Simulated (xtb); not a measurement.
C₂HCl₃, charge -1, doublet, geometry from GFN2-xTB (a state made from the parent by changing its charge; the spin is typed, not shown lowest).

The xtb input:
```
$ xtb coord --gfn 2 --chrg -1 --uhf 1 --json

# file coord
$coord
      4.2067507522       1.0461089756       0.2922039098  cl
      1.8320092212      -1.1699881764      -0.1173484963  c
     -0.5088867103      -0.6761240708       0.6957862554  c
     -2.1297444916       2.8207871942      -0.6371615464  cl
     -2.6928591796      -3.0444911398       0.1972789603  cl
      2.5307649544      -2.9042122910      -0.9600896439  h
$end
```

Task: What does this run give for the total energy, partial charges in atom order?

Result: 
- total energy: -37.189099 Ry
- partial charges in atom order: Cl1 -0.25, C2 0.02, C3 0.00, Cl4 -0.51, Cl5 -0.25, H6 0.00
